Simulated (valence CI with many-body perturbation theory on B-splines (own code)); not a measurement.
**Energy levels of Mc83+**

Calculated by valence CI with perturbative core correlation (CI+MBPT): four valence electrons over a frozen Dirac-Fock core [Ar] 3d10, radial functions for each j: 11 s, 11 p, 9 d, 7 f, 5 g, 2 h, 1 i, with the one-electron correlation potential Σ1 (screened to all orders), the two-electron term Σ2, the three-electron term Σ3, Breit, model QED; selected single and double excitations, second order for the rest (own B-spline code, finite nucleus).

The last digits are not significant, and no measured levels were compared; by estimate large intervals hold to a few tenths of a per cent, small ones and those within an open d or f shell to about a per cent. The start configuration was taken from a lighter ion of the sequence.

Levels 46 to 80 of 80, with energies above the lowest level, (4s^2 4p1/2^2) J=0. "Leading %" is the weight of the configuration and term that name the level; weights of strongly mixed levels are sums over their largest components and can fall short. In the jj column 3d3/2^4 stands for four electrons in 3d with j = 3/2. Lifetimes count E1, E2, E3, M1 and M2 decay at the calculated energies, and are blank where another channel may lead or the interval is too uncertain; long ones can be off by a factor of two.

```csv
No.,Configuration,Term,J,E (× 10³ cm⁻¹),Leading %,Lifetime,Leading jj,g
46,4s²4p4d,¹P°,1,22416,61,300 fs,4s^2 4p3/2 4d5/2 (99 %),1.072
47,4s4p²4d,³D,1,22425,27,19.5 fs,4s 4p1/2 4p3/2 4d3/2 (99 %),1.069
48,4s4p²4d,³D,2,22451,31,15.4 fs,4s 4p1/2 4p3/2 4d3/2 (96 %),1.329
49,4s4p²4d,³D,1,22459,34,19.1 fs,4s 4p1/2 4p3/2 4d3/2 (99 %),1.337
50,4s4p²4d,³F,3,22461,26,19.0 fs,4s 4p1/2 4p3/2 4d3/2 (99 %),1.133
51,4s4p²4d,³D,1,22653,35,9.77 fs,4s 4p1/2 4p3/2 4d3/2 (99 %),1.009
52,4s4p²4d,³F,2,22669,30,9.99 fs,4s 4p1/2 4p3/2 4d3/2 (92 %),0.998
53,4s4p²4d,³P,0,22693,68,10.8 fs,4s 4p1/2 4p3/2 4d3/2 (85 %),
54,4s²4d²,³F,2,23317,63,8.43 fs,4s^2 4d3/2^2 (91 %),0.790
55,4s²4d²,³P,0,23461,57,8.34 fs,4s^2 4d3/2^2 (91 %),
56,4s4p²4d,⁵D,4,23627,46,3.11 ps,4s 4p1/2 4p3/2 4d5/2 (100 %),1.374
57,4s4p²4d,³G,5,23782,65,18.5 ps,4s 4p1/2 4p3/2 4d5/2 (99 %),1.253
58,4s4p²4d,³P,2,23788,35,124 fs,4s 4p1/2 4p3/2 4d5/2 (98 %),1.364
59,4s4p²4d,³F,3,23870,39,245 fs,4s 4p1/2 4p3/2 4d5/2 (99 %),1.297
60,4s4p²4d,³D,3,23932,62,107 fs,4s 4p1/2 4p3/2 4d5/2 (99 %),1.285
61,4s4p²4d,³P,1,23952,32,286 fs,4s 4p1/2 4p3/2 4d5/2 (99 %),1.158
62,4s4p²4d,³F,4,23970,38,118 fs,4s 4p1/2 4p3/2 4d5/2 (97 %),1.151
63,4s4p²4d,¹D,2,23987,33,96.8 fs,4s 4p1/2 4p3/2 4d5/2 (98 %),1.090
64,4s4p²4d,³D,3,24028,42,23.9 fs,4s 4p1/2 4p3/2 4d5/2 (98 %),1.233
65,4s4p²4d,³F,4,24059,61,40.5 fs,4s 4p1/2 4p3/2 4d5/2 (96 %),1.181
66,4s4p²4d,³D,1,24075,36,51.9 fs,4s 4p1/2 4p3/2 4d5/2 (97 %),0.957
67,4p³4d,³D°,2,24143,30,62.4 fs,4p1/2^2 4p3/2 4d3/2 (92 %),1.028
68,4s4p²4d,³S,1,24169,29,60.0 fs,4s 4p1/2 4p3/2 4d5/2 (98 %),1.293
69,4s4p²4d,³P,0,24171,53,168 fs,4s 4p1/2 4p3/2 4d5/2 (97 %),
70,4s4p²4d,³D,2,24188,39,30.9 fs,4s 4p1/2 4p3/2 4d5/2 (96 %),1.159
71,4p³4d,³P°,0,24198,62,51.5 fs,4p1/2^2 4p3/2 4d3/2 (94 %),
72,4s4p²4d,¹F,3,24202,46,30.4 fs,4s 4p1/2 4p3/2 4d5/2 (96 %),1.064
73,4s4p²4d,³P,2,24225,44,24.9 fs,4s 4p1/2 4p3/2 4d5/2 (97 %),1.181
74,4p³4d,³D°,1,24238,35,42.5 fs,4p1/2^2 4p3/2 4d3/2 (96 %),1.065
75,4p³4d,³F°,3,24248,27,32.8 fs,4p1/2^2 4p3/2 4d3/2 (97 %),1.059
76,4s4p4d²,⁵G°,2,24623,51,53.3 fs,4s 4p1/2 4d3/2^2 (96 %),0.543
77,4s²4d²,³F,3,24757,45,35.2 fs,4s^2 4p3/2 4f5/2 (53 %),1.023
78,4s4p4d²,³G°,3,24770,26,53.1 fs,4s 4p1/2 4d3/2^2 (98 %),0.970
79,4s²4d²,¹G,4,24775,37,30.0 fs,4s^2 4p3/2 4f5/2 (49 %),1.031
80,4s²4p4f,³F,2,24841,28,32.4 fs,4s^2 4p3/2 4f5/2 (54 %),0.996
```

The run behind this took 6 min of wall time on one thread of Intel Xeon Platinum 8488C (Sapphire Rapids). The host was shared, so the time is rough.
